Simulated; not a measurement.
A set of 12 reactions (redistribution), with CCSD(T)/CBS values in kJ/mol:

```json
{"reaction": "`[F][In]([F])[Br]` + `[F][Al]([F])[O]CC(F)(F)F` → `[F][In]([F])[O]CC(F)(F)F` + `[F][Al]([F])[Br]`", "ΔE": "83.0"}
{"reaction": "`C[O][GeH]` + `O[AsH2]` → `[OH][GeH]` + `CO[AsH2]`", "ΔE": "-6.7"}
{"reaction": "`BC([SiH3])BCl` + `ClB[SeH]` → `ClBB[SeH]` + `BC([SiH3])Cl`", "ΔE": "205.8"}
{"reaction": "`[AlH2][Se][SiH3]` + `FC[CH](F)[SnH3]` → `F[CH]([SiH3])[SnH3]` + `FC[Se][AlH2]`", "ΔE": "100.2"}
{"reaction": "`[NH2][GaH][SiH2][SiH3]` + `C#[C][GeH2][OH]` → `C#[C][GeH2][GaH][NH2]` + `O[SiH2][SiH3]`", "ΔE": "-67.7"}
{"reaction": "`FCS[SiH2]Cl` + `C=N[SiH2]C` → `C[SiH2]SCF` + `C=N[SiH2]Cl`", "ΔE": "-13.8"}
{"reaction": "`C[Se][SnH3]` + `NBCN` → `N[BH][SnH3]` + `C[Se]CN`", "ΔE": "94.6"}
{"reaction": "`[Cl][GeH]([Cl])[Cl]` + `NB([SeH])CO` → `[Cl][GeH]([Cl])[SeH]` + `NB(Cl)CO`", "ΔE": "-21.6"}
{"reaction": "`[OH][Zr]([OH])([OH])[Cl]` + `C#C[SiH2][SiH2]C` → `C#[C][Zr]([OH])([OH])[Cl]` + `C[SiH2][SiH2]O`", "ΔE": "59.2"}
{"reaction": "`O[SiH2][SiH](O)[SiH3]` + `B[N](C)[GeH3]` → `C[N]([GeH3])[SiH2]O` + `B[SiH](O)[SiH3]`", "ΔE": "89.8"}
{"reaction": "`FB(F)[SeH]` + `[SH][Ge]([Cl])([Cl])[Cl]` → `FB(Cl)[SeH]` + `[F][Ge]([SH])([Cl])[Cl]`", "ΔE": "66.7"}
{"reaction": "`[F][AlH][SeH]` + `[F][Ga]([F])[SH]` → `[F][Ga]([SH])[SeH]` + `[F][AlH][F]`", "ΔE": "-95.9"}
```

Calculated with an electronic-structure code (gas phase, PBE0-D4/def2-TZVP geometries, no zero-point term in ΔE). CCSD(T)/CBS is the MP2 limit (def2-TZVPP, def2-QZVPP) plus CCSD(T) − MP2 in def2-TZVPP, frozen cores. This one scheme is used for every species. Functionals use def2-TZVPP. B3LYP here is the variant with VWN-RPA as its local correlation; programs differ in this. Elements past krypton have def2 core potentials. For As, Br, Ga, Ge, In, Se, Sn, Zr outer-core shells are correlated without core-valence functions, which leaves a few kJ/mol of doubt a bond. Scalar relativity is left out up to krypton. Each species was taken in one conformer, which may not be the lowest. Close contacts that the SMILES don't draw, and that count in the energies: F···Al 2.03 Å in `[F][Al]([F])[O]CC(F)(F)F`; F···In 2.52 Å in `[F][In]([F])[O]CC(F)(F)F`; Al···F 2.01 Å in `FC[Se][AlH2]`.

**Question.** Give the mean, mean absolute and largest difference (level minus CCSD(T)/CBS, kJ/mol) for: PBE-D4, r2SCAN-D4, B3LYP-D4, ωB97M-V, B2PLYP, r2SCAN, B3LYP, HF/def2-TZVPP, MP2/def2-TZVPP, SCS-MP2/def2-TZVPP, CCSD/def2-TZVPP, HF/def2-QZVPP, MP2/def2-QZVPP, SCS-MP2/def2-QZVPP. (Best estimate.)

**Answer.** Computed: 
```
             level  mean  mean absolute  largest
            PBE-D4   1.2            4.9     12.5
         r2SCAN-D4   1.8            3.2      8.3
          B3LYP-D4   0.3            3.2      9.6
           ωB97M-V   1.0            2.4      8.9
            B2PLYP   0.6            2.1      7.5
            r2SCAN   1.8            3.3      8.4
             B3LYP   0.6            3.8    -10.6
     HF/def2-TZVPP   3.1            9.5     20.3
    MP2/def2-TZVPP   1.0            2.7     14.5
SCS-MP2/def2-TZVPP   0.1            2.3     -5.2
   CCSD/def2-TZVPP   0.5            2.6      6.4
     HF/def2-QZVPP   2.9            9.6     21.5
    MP2/def2-QZVPP   0.9            2.0     13.9
SCS-MP2/def2-QZVPP   0.1            1.3      3.3
```

The largest T1 diagnostic in the set is 0.017, for `C#[C][Zr]([OH])([OH])[Cl]` (customary mark 0.02).

CCSD(T)/CBS is a level of theory with its own doubt, and the functionals carry their triple-zeta basis error, so these figures describe this set and don't rank the functionals.

Wall times of runs on species here (4 to 14 atoms): PBE-D4/def2-TZVPP single point (48 runs), 0.88 to 14 s each on 2 to 4 threads, plus one NVIDIA H100 GPU for 4 of the runs; B3LYP-D4/def2-TZVPP single point (48 runs), 1.2 to 23 s each on 2 to 4 threads, plus one NVIDIA H100 GPU for 4 of the runs; B97M-V/def2-TZVPP single point (35 runs), 2.8 to 30 s each on 2 to 4 threads, plus one NVIDIA H100 GPU for 2 of the runs; CCSD(T)/def2-QZVPP single point (5 runs), 2 to 23 s each on one NVIDIA H100 GPU, with 2 threads; PBE0-D4/def2-TZVP relaxation (48 runs), 7.5 s to 2.3 min each on 2 to 4 threads, plus one NVIDIA H100 GPU for 8 of the runs; PBE0-D4/def2-TZVP vibrational analysis (33 runs), 14 s to 6.5 min each on 2 to 4 threads, plus one NVIDIA H100 GPU for 3 of the runs. They ran on various AMD EPYC, Arm Neoverse and Intel Xeon processors (where recorded). Some hosts and some GPUs were shared, and the program was a development build.
